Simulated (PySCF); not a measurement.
A geometry optimisation on `C(c1ccc(C(=C)C)cc1)=C`.

Method: PBE0-D3(BJ)/def2-SVP geometry optimisation, gas phase (PySCF 2.14.0). Start geometry: GFN2-xTB. The input is one job of a driver script: a line of settings, then coordinates in Å.

Input:
```
{"job": {"xc": "PBE0", "basis": "def2-SVP", "d3": "d3bj", "grid": 1, "kind": "geom"}, "charge": 0, "multiplicity": 1}
C      4.072358    -1.332538     0.101025
C      3.339347    -0.225110     0.110257
C      1.885869    -0.140665     0.079841
C      1.056588    -1.249059    -0.101302
C     -0.315083    -1.114074    -0.113198
C     -0.923602     0.131202     0.054009
C     -2.388509     0.263027     0.039884
C     -3.180673    -0.685056     0.531789
C     -2.953632     1.527472    -0.541195
C     -0.095710     1.241375     0.217839
C      1.276594     1.105711     0.233983
H      3.640573    -2.318159     0.067203
H      5.147602    -1.290939     0.132423
H      3.842263     0.733910     0.157005
H      1.490865    -2.226654    -0.246157
H     -0.932115    -1.985508    -0.276337
H     -2.792666    -1.578086     0.990262
H     -4.253207    -0.587914     0.514150
H     -2.438940     1.788909    -1.464123
H     -2.835502     2.354745     0.158633
H     -4.014617     1.410730    -0.746541
H     -0.527553     2.221508     0.352539
H      1.894997     1.982158     0.371913
```

Output:
```
step   0  E = -425.56101736  max force = 0.011698
step   1  E = -425.56388499  max force = 0.001672
step   2  E = -425.56395054  max force = 0.000495
step   3  E = -425.56398574  max force = 0.001704
step   4  E = -425.56403023  max force = 0.001666
step   5  E = -425.56406577  max force = 0.001009
step   6  E = -425.56408073  max force = 0.000533
step   7  E = -425.56408161  max force = 0.000696
step   8  E = -425.56408679  max force = 0.000232
optimisation converged
```

Energies in Eh; «max force» is the largest Cartesian gradient component in Eh/bohr.

**Question.** Give the first gradient maximum in eV/Å.

**Answer.** With 1 Eh/bohr = 51.422 eV/Å, 0.602 eV/Å.

Summary of the converged run: final energy -425.56409 Eh after 8 steps; dipole 0.41 D.

**Question.** Give the final coordinates.

**Answer.** 0.148 Å rms from the input after alignment:
```
atom  x, y, z in Å
C1     4.2385   -1.4155    0.2073
C2     3.4890   -0.3060    0.2115
C3     2.0260   -0.2230    0.1640
C4     1.1913   -1.3499    0.0617
C5    -0.1867   -1.2206    0.0215
C6    -0.8118    0.0390    0.0876
C7    -2.2870    0.1766    0.0616
C8    -3.1007   -0.8310    0.4180
C9    -2.8546    1.5020   -0.3611
C10    0.0223    1.1633    0.1679
C11    1.4066    1.0326    0.2114
H12    3.8028   -2.4175    0.1668
H13    5.3282   -1.3555    0.2464
H14    4.0001    0.6626    0.2577
H15    1.6313   -2.3474   -0.0017
H16   -0.7991   -2.1177   -0.0886
H17   -2.7188   -1.7887    0.7777
H18   -4.1866   -0.7157    0.3775
H19   -2.4413    1.8258   -1.3296
H20   -2.6154    2.2922    0.3694
H21   -3.9483    1.4522   -0.4471
H22   -0.4126    2.1632    0.2115
H23    2.0281    1.9293    0.2839
```

Hardware: one thread, x86-64 server, shared host. Cost: 3.1 min wall.
Labels such as C1 count atoms from 1, the log's own numbers from 0.
